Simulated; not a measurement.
A geometry optimisation was started from the structure below. N(SiH3)3, start shape: T-shaped.

```xyz
13

N     -0.6790     0.0000     0.0000
Si    -0.6790     0.0000     1.8364
H     -2.0742     0.0000     2.3304
H      0.0185    -1.2082     2.3304
H      0.0185     1.2082     2.3304
Si    -0.6790     0.0000    -1.8364
H      0.7161     0.0000    -2.3304
H     -1.3766    -1.2082    -2.3304
H     -1.3766     1.2082    -2.3304
Si     1.1573     0.0000     0.0000
H      1.6514     0.0000     1.3951
H      1.6514    -1.2082    -0.6976
H      1.6514     1.2082    -0.6976
```
Charge 0, spin multiplicity 1.

Describe the outcome of relaxing it with B3LYP (VWN5)-D3(BJ)/def2-TZVP, restricted.

After 12 energy evaluations the energy has fallen by 44.6 kcal/mol and the intended bonds are there, in a shape that is trigonal planar. The end point (C3h): minimum.

Final geometry:
```xyz
13

N      0.0001     0.0000     0.0000
Si    -0.8513     0.0000     1.5179
H     -2.3019     0.0000     1.2122
H     -0.5212    -1.2003     2.3224
H     -0.5212     1.2003     2.3224
Si    -0.8890     0.0000    -1.4962
H      0.1008     0.0000    -2.5998
H     -1.7504    -1.2006    -1.6122
H     -1.7504     1.2006    -1.6122
Si     1.7403     0.0000    -0.0218
H      2.2010     0.0000     1.3873
H      2.2717    -1.2003    -0.7100
H      2.2717     1.2003    -0.7100
```

Bonds are judged by distance (1.2 times the sum of covalent radii, 1.32 for bridging hydrogen, 1.5 where pieces are held stiffly; atoms across a flat four-ring of two O, N, S or halogen bridges, and doubly bridged s-block atoms, are not joined).

The first relaxation and Hessian took roughly 8 core-minutes.
